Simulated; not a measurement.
Calculated with an electronic-structure code (gas phase, PBE0-D4/def2-TZVP geometries, no zero-point term in ΔE). CCSD(T)/CBS adds triple-zeta CCSD(T) − MP2 to the extrapolated MP2 energy (def2 sets, frozen cores). DFT in def2-TZVPP. Scalar relativity is left out up to krypton. One conformer a species, not always the lowest.

Consider the ligand exchange at a B–C bond: `B[CH](C)[ZnH]` + `OCF` → `BOCF` + `C[CH2][ZnH]`.

| level | ΔE (kJ/mol) |
| --- | --- |
| PBE-D4 | -65.3 |
| PBE | -67.9 |
| r2SCAN | -70.7 |
| CCSD(T)/def2-TZVPP | -74.8 |

(1) What does CCSD(T)/CBS give? (An estimate is asked.)

Largest T1 diagnostic among the species: 0.014.

## Answers

(1) The program gave: -74.1 kJ/mol. The listed levels differ from it by 8.8, 6.2, 3.4, -0.7 kJ/mol.

In def2-TZVPP, CCSD(T) changes the Hartree–Fock value by +24.7 kJ/mol (the triples alone add +4.1 kJ/mol) and MP2 by +25.3 kJ/mol. The D4 term adds +4.1 kJ/mol with B3LYP and +2.2 kJ/mol with PBE0; it sums over pairs of atoms, weighted by their polarisabilities, and B3LYP, whose exchange is more repulsive, gets the larger term.

B3LYP here is the variant with VWN-RPA as its local correlation; programs differ in this.

Wall-clock times of runs on species here (6 to 11 atoms): PBE-D4/def2-TZVPP single point (4 runs), 0.85 to 2.8 s each; PBE0-D4/def2-TZVP vibrational analysis (3 runs), 24 to 76 s each. They ran on 2 to 4 threads of Arm Neoverse V1 or Arm Neoverse V2 (where recorded). Some hosts were shared, and the program was a development build.
